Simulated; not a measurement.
[Co(CO)4]- (CoC4O4⁻), relaxed as a singlet with RKS r2SCAN-D4/def2-SVPD, starting from the GFN2-xTB geometry. Force threshold 0.02 eV/Å.

The restricted singlet is unstable towards broken spin symmetry in Hartree–Fock (as tested in another run); at r2SCAN-D4/def2-SVPD this wasn't settled. The relaxation made no stability test and no search for a lower SCF solution.

Start:

```xyz
9

Co   -0.005   -0.001    0.006
C     1.497   -0.902    0.241
O     2.486   -1.499    0.386
C    -1.371   -0.980    0.551
O    -2.272   -1.624    0.910
C    -0.185    0.376   -1.711
O    -0.292    0.623   -2.843
C     0.050    1.505    0.929
O     0.091    2.501    1.530
```

```json
{"step": "1", "energy (eV)": "-49948.5513", "largest force component (eV/Å)": "0.558", "SCF passes": "22"}
{"step": "2", "energy (eV)": "-49948.5560", "largest force component (eV/Å)": "0.138", "SCF passes": "22"}
{"step": "3", "energy (eV)": "-49948.5570", "largest force component (eV/Å)": "0.014", "SCF passes": "22"}
```

Force components are those of the run's own axes.

End:

```xyz
9

Co   -0.001    0.000    0.001
C     1.493   -0.897    0.243
O     2.485   -1.493    0.402
C    -1.363   -0.972    0.543
O    -2.267   -1.618    0.902
C    -0.187    0.373   -1.708
O    -0.309    0.620   -2.842
C     0.056    1.496    0.924
O     0.094    2.491    1.535
```

By distances, no bond broke or formed. The bond that changes most is Co1–C4, from 1.77 to 1.76 Å (atoms count from 1).

No frequencies were taken in this run, so the end may be a saddle point.

Run time 14 s (4 threads of Arm Neoverse V1 on a shared host).
